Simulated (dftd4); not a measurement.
C8H9, charge +1, singlet, at a GFN2-xTB geometry (a state made from the parent by changing its charge); D4 for b3lyp (dftd4).

Input for dftd4:
```
$ dftd4 mol.xyz --func b3lyp --charge 1 --json dftd4.json --noedisp --property

# file mol.xyz
17

C     -2.84464279     0.04649701     0.04060644
C     -1.48483725     0.02225562     0.02242319
C     -0.76721335    -1.12416684    -0.46941049
C      0.59476820    -1.13705917    -0.48473511
C      1.33864793    -0.02942992    -0.01831570
C      2.80491693    -0.04042694    -0.03932069
C      0.64740215     1.10710817     0.46627047
C     -0.71265377     1.14338300     0.49109166
H     -3.42911114    -0.79014362    -0.31122033
H     -3.38924429     0.90372228     0.40659655
H     -1.33265729    -1.97290228    -0.82446482
H      1.12585374    -2.00167110    -0.85463579
H      3.21163936    -1.01549099    -0.29212431
H      3.20888197     0.29839456     0.91641367
H      3.16210023     0.68717761    -0.77495889
H      1.22144110     1.95096191     0.82007961
H     -1.23723184     2.01098602     0.86265594
```

Output, abridged:

```
                    ____  _____ _____     ____  _  _
      -------------|  _ \|  ___|_   _|---|  _ \| || |------------
     |             | | | | |_    | | ___ | | | | || |_           |
     |             | |_| |  _|   | ||___|| |_| |__   _|          |
     |             |____/|_|     |_|     |____/   |_|            |
     |             ===================================           |
     |            E. Caldeweyher, S. Ehlert & S. Grimme          |
     |          Mulliken Center for Theoretical Chemistry        |
     |                    University of Bonn                     |
      -----------------------------------------------------------

Rational (Becke-Johnson) damping: b3lyp-D4-ATM
---------------------
  s6         1.0000
  s8         2.0293
  s9         1.0000
  a1         0.4087
  a2         4.5381
 alp        16.0000
--------------------

Atomic data, radii in Ångström:
------------------------------------------------------
   Z          R(cov)      r4/r2   hardness         EN
------------------------------------------------------
   6 C        1.0000     1.6431     0.4220     2.5500
   1 H        0.4267     1.0622     0.4726     2.2000
------------------------------------------------------

Atomic reference systems (in atomic units):
----------------------------------------------------------------------------
   Z        #      CN     q+Z       C6(AA)   #      CN     q+Z       C6(AA)
----------------------------------------------------------------------------
   6 C      1  0.0000  6.0000      49.3833   2  0.9189  5.8288      52.1688
            3  1.9079  5.8579      35.6972   4  2.8312  5.7775      35.8445
            5  3.7487  5.7435      28.6317   6  2.9183  5.8956      32.2504
            7  0.8556  6.2103      25.6194
   1 H      1  0.0000  1.0000       7.6362   2  0.8942  1.0000       3.0374
----------------------------------------------------------------------------

Atomic properties (in atomic units):
----------------------------------------------------------------------------
     #    Z              CN          q      C6(AA)        C8(AA)   alpha(0)
----------------------------------------------------------------------------
     1    6 C        2.8514    -0.1225     32.8023      948.6989     9.3571
     2    6 C        2.9604     0.0196     29.0455      840.0472     8.8122
     3    6 C        2.9157    -0.0436     30.6509      886.4759     9.0499
     4    6 C        2.9099    -0.0475     30.7532      889.4370     9.0647
     5    6 C        2.9651    -0.0067     29.6935      858.7864     8.9101
     6    6 C        3.7595    -0.1526     26.2831      760.1519     7.3966
     7    6 C        2.9108    -0.0495     30.8062      890.9697     9.0725
     8    6 C        2.9153    -0.0438     30.6548      886.5909     9.0505
     9    1 H        0.9257     0.1711      1.2574       15.1997     1.7535
    10    1 H        0.9257     0.1711      1.2575       15.2005     1.7536
    11    1 H        0.9256     0.1620      1.3135       15.8777     1.7922
    12    1 H        0.9256     0.1596      1.3287       16.0620     1.8026
    13    1 H        0.9250     0.1530      1.3715       16.5797     1.8314
    14    1 H        0.9243     0.1539      1.3658       16.5101     1.8276
    15    1 H        0.9239     0.1547      1.3606       16.4477     1.8241
    16    1 H        0.9256     0.1593      1.3304       16.0828     1.8037
    17    1 H        0.9256     0.1619      1.3137       15.8809     1.7924
----------------------------------------------------------------------------

Molecular properties (in atomic units):
----------------------------------------
 molecular C6                2935.5196
 molecular C8               73832.6548
----------------------------------------

Dispersion energy:      -2.4374025815800E-02 Eh

[Info] JSON dump of results written to 'dftd4.json'
```
